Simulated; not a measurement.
Reactions of CH₃BF₂S (`FBSCF`).

Computed with an electronic-structure code on PBE0-D4/def2-TZVP structures; ΔE is electronic, products minus reactants. CCSD(T)/CBS is the MP2 limit (def2-TZVPP, def2-QZVPP) plus CCSD(T) − MP2 in def2-TZVPP, frozen cores. This one scheme is used for every species. For Se outer-core shells are correlated without core-valence functions, which leaves a few kJ/mol of doubt a bond. Scalar relativity is left out up to krypton. Each species was taken in one conformer, which may not be the lowest.

Question: Order these by ΔE at CCSD(T)/CBS, lowest first. (Best estimate.)
A. `FBSCF` + `FCCl` → `FBC(F)Cl` + `FCS`
B. `FBSCF` + dimethylamine → `CN(C)BF` + `FCS`
C. `FBSCF` + `CC[SeH]` → `CC[Se]BF` + `FCS`
D. `FBSCF` + `BCBF` → `FBBF` + `BCSCF`
E. `FBSCF` + `OBF` → `FBOCF` + `FBS`
F. `FBSCF` + trimethylsilanol → `C[Si](C)(C)OBF` + `FCS`

Answer: F (-19.2 kcal/mol), B (-17.0 kcal/mol), C (-0.4 kcal/mol), E (+3.3 kcal/mol), A (+19.4 kcal/mol), D (+44.4 kcal/mol).

Largest T1 diagnostic: 0.014, for `FBBF`.

Wall times of runs on species here: PBE0-D4/def2-TZVP vibrational analysis (13 runs), 9.5 s to 2.9 min each. They ran on 2 to 4 threads of various Arm Neoverse and Intel Xeon processors (where recorded), plus one NVIDIA H100 GPU for one of the runs. Some shared hosts and GPUs; development build.
